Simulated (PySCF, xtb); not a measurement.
BF₂H₃O, neutral, multiplicity 1. Atoms are numbered in the order given.

```xyz
7

B     -0.3297     0.4616     0.0000
H     -0.3269     1.6793     0.0000
F     -0.6930    -0.1850     1.1519
F     -0.6930    -0.1850    -1.1519
O      1.4348     0.0537     0.0000
H      1.4853    -0.5436     0.7770
H      1.4853    -0.5436    -0.7770
```
Charge 0, spin multiplicity 1.

Coordinates come from a PBE-D3(BJ)/def2-SVP optimisation.

Method: IEF-PCM-PBE0/def2-SVP (PySCF).

The values are the electrostatic part of the solvation free energy, E(continuum) − E(gas) at the gas-phase geometry, in a cavity of scaled van der Waals radii (PySCF's table); cavitation and dispersion terms are not included. In vacuum the orbital gap is 9.66 eV. The dipole moment in vacuum is 3.74 D.

| solvent | ε | ΔG(elec) (kcal/mol) | dipole (D) | gap (eV) |
|---|---|---|---|---|
| water | 78.36 | -10.2 | 4.32 | 10.98 |
| 2-propanol | 19.26 | -9.6 | 4.28 | 10.90 |
| dimethylsulfoxide | 46.83 | -10.1 | 4.31 | 10.96 |

For comparison, GFN2-xTB/ALPB(water) (xtb, at the GFN2-xTB geometry, all terms of that model) gives -15.4 kcal/mol.
